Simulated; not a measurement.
The numbers below are computed, except where a source is named.
Correlation energies from several functionals, in hartree. Species: Bh [Rn] 5f14 6d5 7s2; Hs2+ [Rn] 5f14 6d5 7s1. Code: a radial shooting solver on a logarithmic mesh with Libxc functionals. Model: non-relativistic Kohn-Sham, PBE, spin-polarised, spherical densities, point nucleus. Every spin shell is full or empty, so the densities are truly spherical. Functionals are evaluated on that one density, not self-consistently.

functional       Bh     Hs2+
PW92        -11.543  -11.560
VWN5        -11.588  -11.605
Chachiyo    -11.424  -11.443
PBEsol      -7.7625  -7.7721
P86         -7.8097  -7.8109
PW91        -7.4601  -7.4766
OP (B88)    -5.8187  -5.8077
TPSS        -6.9725  -6.9820
revTPSS     -7.0227  -7.0273
r2SCAN      -7.0528  -7.0469
B95         -8.7275  -8.7544
Tao-Mo      -6.8544  -6.8685

Of two timed runs behind this, the shorter took 0.54 s of wall time and the longer 0.55 s, on one thread of Arm Neoverse N1. The hosts were shared, so the times are rough.
